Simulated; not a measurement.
Calculated with an electronic-structure code (gas phase, PBE0-D4/def2-TZVP geometries, no zero-point term in ΔE). CCSD(T)/CBS adds triple-zeta CCSD(T) − MP2 to the extrapolated MP2 energy (def2 sets, frozen cores). This one scheme is used for every species. DFT in def2-TZVPP. One conformer a species, not always the lowest.

Reaction (ligand exchange at a B–C bond): `BCOCO` + `BNC` → `BN(B)C` + `COCO`

`BCOCO`:

Z-matrix (Å, degrees):
```
C
O 1 1.413
B 1 1.544 2 114.9
H 1 1.107 2 110.8 3 120.4
H 1 1.105 2 110.6 3 -125.0
C 2 1.391 1 113.5 3 -174.7
H 3 1.197 1 117.6 2 -176.0
H 3 1.194 1 122.3 2 5.5
O 6 1.398 2 113.3 1 67.9
H 6 1.095 2 105.5 1 -169.5
H 6 1.097 2 111.1 1 -50.4
H 9 0.962 6 108.0 2 65.1
```

`BNC`:

Z-matrix (Å, degrees):
```
C
N 1 1.444
H 1 1.090 2 109.0
H 1 1.094 2 111.6 3 119.5
H 1 1.094 2 111.6 3 -119.5
B 2 1.383 1 126.9 3 0.1
H 2 1.008 1 113.9 3 -179.9
H 6 1.197 2 118.8 1 180.0
H 6 1.199 2 118.9 1 -0.0
```

`BN(B)C`:

Cartesian coordinates in Å:
```
B -0.553 0.930 -1.046
N 0.001 0.149 0.000
B 0.605 0.770 1.125
C -0.042 -1.313 -0.064
H -1.057 0.382 -1.984
H -0.503 2.119 -0.965
H 1.065 0.083 1.993
H 0.642 1.961 1.181
H 0.967 -1.729 -0.039
H -0.529 -1.633 -0.984
H -0.596 -1.719 0.784
```

`COCO`:

Z-matrix (Å, degrees):
```
C
O 1 1.410
H 1 1.090 2 107.2
H 1 1.098 2 110.9 3 118.9
H 1 1.094 2 111.6 3 -119.7
C 2 1.391 1 113.3 3 -179.1
O 6 1.398 2 113.5 1 -67.9
H 6 1.095 2 105.4 1 169.5
H 6 1.097 2 111.0 1 50.4
H 7 0.962 6 108.0 2 -64.4
```

| level | ΔE (eV) |
| --- | --- |
| PBE | -0.86 |
| SCS-MP2/def2-TZVPP | -1.05 |

Task: What does CCSD(T)/CBS give? (Estimate.)

Result: the program gave: -1.00 eV. The listed levels differ from it by 0.14, -0.05 eV.

Largest T1 diagnostic among the species: 0.012.

From PBE to PBE0 (25 % exact exchange), in def2-TZVPP and without D4, ΔE moves by −0.04 eV.

CCSD(T)/CBS has its own doubt, a few kJ/mol and more with outer-core shells, so smaller differences from it don't rank the levels.

Wall-clock times of runs on species here (9 to 12 atoms): PBE0-D4/def2-TZVPP single point (4 runs), 0.85 to 2.7 s each on 2 to 4 threads; CCSD(T)/def2-TZVPP single point (4 runs), 5.5 s to 2 min each on 2 to 4 threads, plus one NVIDIA H100 GPU for 2 of the runs; PBE0-D4/def2-TZVP relaxation (4 runs), 4.7 to 39 s each on 2 to 4 threads; PBE0-D4/def2-TZVP vibrational analysis (2 runs), 28 s to 1.9 min each on 2 to 4 threads. They ran on AMD EPYC 7R13 or Arm Neoverse V2. The hosts and some GPUs were shared, and the program was a development build.
